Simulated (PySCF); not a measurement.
Species: C4H2AlF.
Bonds: C1–C2 (triple), C2–Al3, Al3–F4, Al3–C5, C5–C6 (triple). Hydrogens: H7 on C1; H8 on C6.

Method: PySCF 2.14.0, PBE0-D3(BJ)/def2-SVP geometry optimisation, gas phase; density fitting, grid level 1; the optimiser is geomeTRIC in internal coordinates, started from a GFN2-xTB structure with every atom displaced at random (about 0.01 Å).

Step 0: E = -13474.8349 eV
```
atom  x, y, z in Å  |  force x, y, z in eV/Å
C1      2.3716    1.5376    0.8982   -0.491  -0.215  -0.214
C2      1.5110    0.8114    0.4320   -0.767  -0.694  -0.354
Al3     0.1915   -0.3919   -0.3427    0.262   0.474   0.628
F4      0.6639   -1.1491   -1.7350   -0.027  -0.093  -0.149
C5     -1.5420   -0.7829    0.3833    1.229   0.339  -0.494
C6     -2.6425   -1.0220    0.8312    0.900   0.182  -0.348
H7      3.0830    2.2135    1.2989    0.522   0.365   0.269
H8     -3.5802   -1.2367    1.2167   -1.628  -0.359   0.662
```

Step 1: E = -13474.9164 eV
```
atom  x, y, z in Å  |  force x, y, z in eV/Å
C1      2.2558    1.5221    0.9244    0.189   0.192   0.135
C2      1.4304    0.7639    0.4469    0.014  -0.134  -0.215
Al3     0.2380   -0.4288   -0.4054   -0.041  -0.041  -0.005
F4      0.6801   -1.1866   -1.8164    0.027   0.071   0.082
C5     -1.4648   -0.7822    0.3287   -0.022  -0.006  -0.008
C6     -2.5515   -0.9647    0.8515   -0.342  -0.090   0.129
H7      2.9880    2.1922    1.3462   -0.073  -0.042  -0.007
H8     -3.5197   -1.1361    1.3068    0.249   0.050  -0.111
```

Task: Estimate the geometry and energy of step 2. (The exact step hangs on the optimiser's Hessian estimate; all steps are aligned on step 1, rigid shifts and turns removed.)

Result: E = -13474.9225 eV, largest force 0.097 eV/Å
```
atom  x, y, z in Å  |  force x, y, z in eV/Å
C1      2.2783    1.5245    0.9106   -0.052  -0.017   0.017
C2      1.4466    0.7656    0.4391    0.080   0.006  -0.055
Al3     0.2277   -0.4251   -0.3847   -0.029   0.034   0.051
F4      0.6992   -1.1590   -1.7962   -0.030  -0.020   0.011
C5     -1.4851   -0.7873    0.3384    0.016   0.006  -0.002
C6     -2.5768   -0.9784    0.8499    0.008  -0.023  -0.029
H7      3.0085    2.1939    1.3316   -0.002   0.007   0.009
H8     -3.5420   -1.1543    1.2939    0.010   0.006  -0.002
```

The energy changes by -0.0060 eV. The first-order estimate −F·Δx gives -0.0125 eV and the mean of the old and new forces, exact on a quadratic surface, -0.0063 eV. The step makes an angle of 75° with the force vector and moves no atom by more than 0.039 Å.

The cost below is that of the whole optimisation. On one thread, Arm Neoverse V1 (aarch64) (shared host), this took 25 s of wall time and 0.40 GiB of memory at its peak.
